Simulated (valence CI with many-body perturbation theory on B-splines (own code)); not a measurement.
E1 transitions of Es⁹²⁺

Method: configuration interaction combined with many-body perturbation theory (CI+MBPT): five valence electrons over a frozen Dirac-Fock core [He], radial functions for each j: 11 s, 11 p, 10 d, 8 f, 5 g, 2 h, with the one-electron correlation potential Σ1 (screened to all orders), the two-electron term Σ2, the three-electron term Σ3, Breit, model QED; selected single and double excitations, second order for the rest, scaled by the run's own slope (own B-spline code, finite nucleus).

The last digits are not significant, and no measured levels were compared; by estimate large intervals hold to a few tenths of a per cent, small ones and those within an open d or f shell to about a per cent. Among the levels kept, up to 7900 cm⁻¹ of a level comes from second order outside the variational space, and about a tenth of that is noise between levels of different J, which matters for small intervals.

Lines 1 to 50 of 600 in falling wavelength, among levels below 28508 eV, chosen from the strongest by gf and those to the six lowest levels. Wavelengths and rates use the calculated energies. Electric multipoles are in the length gauge, E1 and E2 with the static RPA response of the core. Weak lines are less certain than strong ones. Lines between different terms over intervals too small for the method are left out, as are lines whose strength nearly cancels. The highest levels of a list are the least certain.

Levels are named by their leading jj configuration (3d3/2^4 stands for four electrons in 3d with j = 3/2), which in mixed levels can hold well under half, so a name can repeat and another be missing. Letters in brackets count levels of one name in rising energy.

| λ vac (Å) | Upper | Lower | A (s⁻¹) | S (a.u.) |
| --- | --- | --- | --- | --- |
| 1451 | (2s^2 2p1/2^2 6h11/2) J=11/2 | (2s^2 2p1/2^2 6g9/2) J=9/2 | 3.08e+07 | 5.57e-01 |
| 956.0 | (2s^2 2p1/2^2 6h9/2) J=9/2 | (2s^2 2p1/2^2 6g7/2) J=7/2 | 1.05e+08 | 4.53e-01 |
| 901.2 | (2s^2 2p1/2^2 6g9/2) J=9/2 | (2s^2 2p1/2^2 6f7/2) J=7/2 | 2.28e+08 | 8.23e-01 |
| 650.5 | (2s^2 2p1/2^2 6p1/2) J=1/2 | (2s^2 2p1/2^2 6s) J=1/2 | 6.57e+08 | 1.79e-01 |
| 536.0 | (2s^2 2p1/2^2 6g7/2) J=7/2 | (2s^2 2p1/2^2 6f5/2) J=5/2 | 1.04e+09 | 6.33e-01 |
| 530.5 | (2s^2 2p1/2^2 5g9/2) J=9/2 | (2s^2 2p1/2^2 5f7/2) J=7/2 | 3.49e+08 | 2.57e-01 |
| 435.4 | (2s^2 2p1/2^2 6f7/2) J=7/2 | (2s^2 2p1/2^2 6d5/2) J=5/2 | 2.61e+09 | 8.52e-01 |
| 368.0 | (2s^2 2p1/2^2 5p1/2) J=1/2 | (2s^2 2p1/2^2 5s) J=1/2 | 1.66e+09 | 8.18e-02 |
| 315.5 | (2s^2 2p1/2^2 5g7/2) J=7/2 | (2s^2 2p1/2^2 5f5/2) J=5/2 | 1.59e+09 | 1.98e-01 |
| 251.4 | (2s^2 2p1/2^2 5f7/2) J=7/2 | (2s^2 2p1/2^2 5d5/2) J=5/2 | 5.58e+09 | 3.50e-01 |
| 220.6 | (2s^2 2p1/2^2 6f5/2) J=5/2 | (2s^2 2p1/2^2 6d3/2) J=3/2 | 1.86e+10 | 5.93e-01 |
| 197.1 | (2s^2 2p1/2^2 6d5/2) J=5/2 | (2s^2 2p1/2^2 6p3/2) J=3/2 | 3.05e+10 | 6.90e-01 |
| 194.2 | (2s^2 2p1/2 2p3/2 4p1/2) J=5/2 | (2s^2 2p1/2 2p3/2 4s) J=3/2 [b] | 2.20e+09 | 4.76e-02 |
| 187.8 | (2s^2 2p1/2 2p3/2 4p1/2) J=1/2 | (2s^2 2p1/2 2p3/2 4s) J=3/2 [a] | 4.06e+09 | 2.65e-02 |
| 185.6 | (2s^2 2p1/2 2p3/2 4p1/2) J=5/2 | (2s^2 2p1/2 2p3/2 4s) J=5/2 | 2.27e+09 | 4.30e-02 |
| 182.8 | (2s^2 2p1/2^2 4p1/2) J=1/2 | (2s^2 2p1/2^2 4s) J=1/2 | 5.09e+09 | 3.07e-02 |
| 175.1 | (2s^2 2p1/2 2p3/2 4p1/2) J=3/2 [a] | (2s^2 2p1/2 2p3/2 4s) J=3/2 [a] | 2.74e+09 | 2.90e-02 |
| 148.2 | (2s 2p1/2^2 2p3/2 3d3/2) J=7/2 | (2s^2 2p1/2^2 4d5/2) J=5/2 | 1.78e+09 | 2.28e-02 |
| 142.0 | (2s^2 2p1/2 2p3/2 4p1/2) J=3/2 [b] | (2s^2 2p1/2 2p3/2 4s) J=5/2 | 7.07e+09 | 4.00e-02 |
| 136.0 | (2s^2 2p1/2^2 4f7/2) J=7/2 | (2s^2 2p1/2^2 4d5/2) J=5/2 | 4.12e+09 | 4.09e-02 |
| 126.8 | (2s^2 2p1/2^2 5f5/2) J=5/2 | (2s^2 2p1/2^2 5d3/2) J=3/2 | 4.04e+10 | 2.44e-01 |
| 115.7 | (2s^2 2p1/2^2 4f7/2) J=7/2 | (2s^2 2p1/2 2p3/2 3d5/2) J=5/2 [b] | 3.01e+09 | 1.84e-02 |
| 113.5 | (2s^2 2p1/2^2 5d5/2) J=5/2 | (2s^2 2p1/2^2 5p3/2) J=3/2 | 7.24e+10 | 3.13e-01 |
| 99.44 | (2s 2p1/2 2p3/2^2 3p1/2) J=7/2 | (2s 2p1/2 2p3/2^2 3s) J=5/2 [b] | 4.36e+09 | 1.69e-02 |
| 86.40 | (2p1/2^2 2p3/2^2 3p1/2) J=5/2 | (2p1/2^2 2p3/2^2 3s) J=3/2 | 6.96e+09 | 1.33e-02 |
| 81.52 | (2s^2 2p1/2 2p3/2 3p1/2) J=5/2 | (2s^2 2p1/2 2p3/2 3s) J=3/2 [b] | 7.70e+09 | 1.24e-02 |
| 77.01 | (2p1/2^2 2p3/2^2 3p1/2) J=5/2 | (2p1/2^2 2p3/2^2 3s) J=5/2 | 8.86e+09 | 1.20e-02 |
| 76.52 | (2p1/2^2 2p3/2^2 3p1/2) J=3/2 | (2p1/2^2 2p3/2^2 3s) J=5/2 | 1.53e+10 | 1.35e-02 |
| 75.55 | (2s^2 2p1/2 2p3/2 3p1/2) J=5/2 | (2s^2 2p1/2 2p3/2 3s) J=5/2 | 8.82e+09 | 1.13e-02 |
| 72.30 | (2s 2p1/2 2p3/2^2 3p1/2) J=7/2 | (2s 2p1/2 2p3/2^2 3s) J=7/2 | 9.64e+09 | 1.44e-02 |
| 71.62 | (2s 2p1/2 2p3/2^2 3p1/2) J=3/2 [a] | (2s 2p1/2 2p3/2^2 3s) J=5/2 [a] | 1.78e+10 | 1.29e-02 |
| 68.67 | (2s^2 2p3/2^2 3p1/2) J=5/2 | (2s^2 2p3/2^2 3s) J=3/2 | 1.38e+10 | 1.32e-02 |
| 67.93 | (2s 2p1/2^2 2p3/2 3p1/2) J=5/2 | (2s 2p1/2^2 2p3/2 3s) J=5/2 | 1.32e+10 | 1.23e-02 |
| 67.23 | (2s^2 2p1/2^2 4f5/2) J=5/2 | (2s^2 2p1/2^2 4d3/2) J=3/2 | 7.42e+10 | 6.68e-02 |
| 67.07 | (2s 2p1/2 2p3/2^2 3p1/2) J=5/2 [a] | (2s 2p1/2 2p3/2^2 3s) J=5/2 [a] | 1.15e+10 | 1.03e-02 |
| 66.73 | (2s 2p1/2^2 2p3/2 3p1/2) J=3/2 [a] | (2s 2p1/2^2 2p3/2 3s) J=5/2 | 2.30e+10 | 1.35e-02 |
| 62.70 | (2s^2 2p3/2^2 3p1/2) J=5/2 | (2s^2 2p3/2^2 3s) J=5/2 | 1.57e+10 | 1.14e-02 |
| 62.49 | (2s^2 2p3/2^2 3p1/2) J=3/2 | (2s^2 2p3/2^2 3s) J=5/2 | 2.72e+10 | 1.31e-02 |
| 60.38 | (2s^2 2p1/2 2p3/2 3d5/2) J=5/2 [b] | (2s^2 2p1/2^2 4p3/2) J=3/2 | 5.92e+10 | 3.86e-02 |
| 57.90 | (2s^2 2p1/2^2 6d3/2) J=3/2 | (2s^2 2p1/2^2 6p1/2) J=1/2 | 9.35e+11 | 3.58e-01 |
| 56.29 | (2s^2 2p1/2^2 6p3/2) J=3/2 | (2s^2 2p1/2^2 6s) J=1/2 | 1.05e+12 | 3.68e-01 |
| 56.02 | (2s^2 2p1/2^2 4d5/2) J=5/2 | (2s^2 2p1/2^2 4p3/2) J=3/2 | 1.44e+11 | 7.49e-02 |
| 53.70 | (2s 2p1/2 2p3/2^2 3p1/2) J=3/2 [d] | (2s 2p1/2 2p3/2^2 3s) J=5/2 [c] | 2.81e+10 | 8.58e-03 |
| 50.32 | (2s^2 2p1/2 2p3/2 3p1/2) J=3/2 [b] | (2s^2 2p1/2 2p3/2 3s) J=5/2 | 3.95e+10 | 9.93e-03 |
| 49.89 | (2s 2p1/2 2p3/2^2 3p1/2) J=5/2 [b] | (2s 2p1/2 2p3/2^2 3s) J=7/2 | 4.41e+10 | 1.62e-02 |
| 33.01 | (2s^2 2p1/2^2 5d3/2) J=3/2 | (2s^2 2p1/2^2 5p1/2) J=1/2 | 2.29e+12 | 1.63e-01 |
| 32.07 | (2s^2 2p1/2^2 5p3/2) J=3/2 | (2s^2 2p1/2^2 5s) J=1/2 | 2.65e+12 | 1.73e-01 |
| 25.81 | (2s 2p1/2^2 2p3/2 3d5/2) J=7/2 [a] | (2s^2 2p1/2^2 4d5/2) J=5/2 | 8.13e+10 | 5.52e-03 |
| 25.51 | (2s^2 2p1/2 2p3/2 3d5/2) J=5/2 [a] | (2s^2 2p1/2 2p3/2 3p3/2) J=5/2 [b] | 8.34e+10 | 4.10e-03 |
| 25.33 | (2s 2p1/2^2 2p3/2 3d5/2) J=9/2 | (2s^2 2p1/2 2p3/2 3d5/2) J=7/2 [a] | 3.38e+11 | 2.71e-02 |

Time and hardware: a run of the calculation behind this took 73 s (wall time) on one thread of AMD EPYC 9B45 (Zen 5). The host was shared with other jobs, which can slow a run.
